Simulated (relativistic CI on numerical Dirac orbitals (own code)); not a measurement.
## Calculated levels, U⁸²⁺

Computed by Dirac-Coulomb-Breit CI, separate exchange-only KLI orbitals for each configuration, a model potential for QED, unscaled Slater integrals (own radial code, finite nucleus).

CI space (outside the closed core 1s2): 2s2.2p6, 2s2.2p5.3s, 2s2.2p5.3p, 2s2.2p5.3d, 2s.2p6.3s, 2s.2p6.3p, 2s.2p6.3d, 2s2.2p5.4s, 2s2.2p5.4p, 2s2.2p5.4d, 2s2.2p5.4f, 2s2.2p4.3s2, 2s2.2p4.3s.3p, 2s2.2p4.3s.3d, 2s2.2p4.3p2, 2s.2p6.4s. Levels of other configurations are missing.

```tsv
No.	Configuration	Term	J	E (10³ cm⁻¹)	%	jj configuration (%)
1	2s2.2p6	1S	0	0	100	closed (100)
2	2s2.2p5.3s	3P°	2	103675	100	2p3/2^3 3s (100)
3	2s2.2p5.3s	1P°	1	103770	66	2p3/2^3 3s (100)
4	2s2.2p5.3p	3P	1	105407	50	2p3/2^3 3p1/2 (100)
5	2s2.2p5.3p	3D	2	105409	50	2p3/2^3 3p1/2 (100)
6	2s2.2p5.3p	3D	3	114209	100	2p3/2^3 3p3/2 (100)
7	2s2.2p5.3p	1P	1	114219	56	2p3/2^3 3p3/2 (100)
8	2s2.2p5.3p	3P	2	114358	67	2p3/2^3 3p3/2 (100)
9	2s2.2p5.3p	1S	0	114996	65	2p3/2^3 3p3/2 (100)
10	2s2.2p5.3d	3P°	0	115914	100	2p3/2^3 3d3/2 (100)
11	2s2.2p5.3d	3F°	3	115993	54	2p3/2^3 3d3/2 (100)
12	2s2.2p5.3d	3P°	1	116015	60	2p3/2^3 3d3/2 (99)
13	2s2.2p5.3d	3D°	2	116098	54	2p3/2^3 3d3/2 (100)
14	2s2.2p5.3d	3F°	4	117862	100	2p3/2^3 3d5/2 (100)
15	2s2.2p5.3d	1D°	2	117949	48	2p3/2^3 3d5/2 (100)
16	2s2.2p5.3d	3D°	3	118052	71	2p3/2^3 3d5/2 (100)
17	2s2.2p5.3d	1P°	1	118341	62	2p3/2^3 3d5/2 (99)
18	2s2.2p5.3s	3P°	0	135201	100	2p1/2 2p3/2^4 3s (100)
19	2s2.2p5.3s	3P°	1	135227	66	2p1/2 2p3/2^4 3s (100)
20	2s2.2p5.3p	3D	1	136848	74	2p1/2 2p3/2^4 3p1/2 (100)
21	2s2.2p5.3p	3P	0	137438	64	2p1/2 2p3/2^4 3p1/2 (100)
22	2s.2p6.3s	3S	1	140780	100	2s 3s (100)
23	2s.2p6.3s	1S	0	141208	100	2s 3s (100)
24	2s.2p6.3p	3P°	1	142539	67	2s 3p1/2 (100)
25	2s.2p6.3p	3P°	0	142555	100	2s 3p1/2 (100)
26	2s2.2p5.3p	3D	2	145780	50	2p1/2 2p3/2^4 3p3/2 (100)
27	2s2.2p5.3p	3P	1	145791	50	2p1/2 2p3/2^4 3p3/2 (100)
28	2s2.2p5.3d	3F°	2	147529	75	2p1/2 2p3/2^4 3d3/2 (100)
29	2s2.2p5.3d	3D°	1	147746	50	2p1/2 2p3/2^4 3d3/2 (100)
30	2s2.2p5.3d	3P°	2	149472	45	2p1/2 2p3/2^4 3d5/2 (96)
31	2s2.2p5.3d	3F°	3	149504	44	2p1/2 2p3/2^4 3d5/2 (100)
32	2s2.2p5.4s	3P°	2	149572	96	2p3/2^3 4s (96)
33	2s2.2p5.4s	1P°	1	149608	67	2p3/2^3 4s (100)
34	2s2.2p5.4p	3D	2	150278	50	2p3/2^3 4p1/2 (100)
35	2s2.2p5.4p	3P	1	150281	50	2p3/2^3 4p1/2 (100)
36	2s.2p6.3p	3P°	2	151400	99	2s 3p3/2 (99)
37	2s.2p6.3p	1P°	1	151462	67	2s 3p3/2 (100)
38	2s.2p6.3d	3D	1	153126	99	2s 3d3/2 (99)
39	2s.2p6.3d	3D	2	153175	65	2s 3d3/2 (99)
40	2s2.2p5.4p	3D	3	153890	100	2p3/2^3 4p3/2 (100)
41	2s2.2p5.4p	1P	1	153901	56	2p3/2^3 4p3/2 (100)
42	2s2.2p5.4p	3P	2	153951	67	2p3/2^3 4p3/2 (100)
43	2s2.2p5.4p	1S	0	154166	66	2p3/2^3 4p3/2 (100)
44	2s2.2p5.4d	3P°	0	154542	100	2p3/2^3 4d3/2 (100)
45	2s2.2p5.4d	3F°	3	154568	53	2p3/2^3 4d3/2 (100)
46	2s2.2p5.4d	3P°	1	154578	59	2p3/2^3 4d3/2 (99)
47	2s2.2p5.4d	3D°	2	154607	54	2p3/2^3 4d3/2 (100)
48	2s.2p6.3d	3D	3	155022	98	2s 3d5/2 (98)
49	2s.2p6.3d	1D	2	155163	64	2s 3d5/2 (97)
50	2s2.2p5.4d	3F°	4	155378	100	2p3/2^3 4d5/2 (100)
51	2s2.2p5.4d	1D°	2	155411	47	2p3/2^3 4d5/2 (100)
52	2s2.2p5.4d	3D°	3	155448	71	2p3/2^3 4d5/2 (100)
53	2s2.2p5.4d	1P°	1	155553	62	2p3/2^3 4d5/2 (99)
54	2s2.2p5.4f	3G	4	155733	53	2p3/2^3 4f5/2 (100)
55	2s2.2p5.4f	3D	1	155750	99	2p3/2^3 4f5/2 (99)
56	2s2.2p5.4f	3F	2	155770	50	2p3/2^3 4f5/2 (99)
57	2s2.2p5.4f	3F	3	155772	49	2p3/2^3 4f5/2 (100)
58	2s2.2p5.4f	3G	5	156103	100	2p3/2^3 4f7/2 (100)
59	2s2.2p5.4f	3F	4	156142	72	2p3/2^3 4f7/2 (100)
60	2s2.2p5.4f	1F	3	156147	42	2p3/2^3 4f7/2 (99)
61	2s2.2p5.4f	1D	2	156148	56	2p3/2^3 4f7/2 (97)
62	2s2.2p5.4s	3P°	0	181132	100	2p1/2 2p3/2^4 4s (100)
63	2s2.2p5.4s	3P°	1	181138	67	2p1/2 2p3/2^4 4s (100)
64	2s2.2p5.4p	3D	1	181806	74	2p1/2 2p3/2^4 4p1/2 (100)
65	2s2.2p5.4p	3P	0	182005	66	2p1/2 2p3/2^4 4p1/2 (100)
66	2s2.2p5.4p	3P	1	185460	50	2p1/2 2p3/2^4 4p3/2 (99)
67	2s2.2p5.4p	3D	2	185466	50	2p1/2 2p3/2^4 4p3/2 (100)
68	2s2.2p5.4d	3F°	2	186127	75	2p1/2 2p3/2^4 4d3/2 (100)
69	2s2.2p5.4d	3D°	1	186211	50	2p1/2 2p3/2^4 4d3/2 (100)
70	2s.2p6.4s	3S	1	186700	99	2s 4s (99)
```

Energies count from the lowest computed level; ° marks odd parity. Filled j subshells are mostly left out of the jj labels.

The mean weight of the leading LS term, summed over parents, in these 70 levels is 70 %, and that of the leading jj configuration (from the same eigenvectors) 100 %, so the LS labels are nominal.

At this charge energies of transitions that change n are usually good to better than 1 %, and those within a shell (Δn = 0) to a few per cent.

LS names give the leading component of a level, which can be under half, so a name can repeat, a term be missing and a line seem to break the LS rules.

Time and hardware: the calculation behind this took 1.1 s of wall time on one thread (processor not recorded).
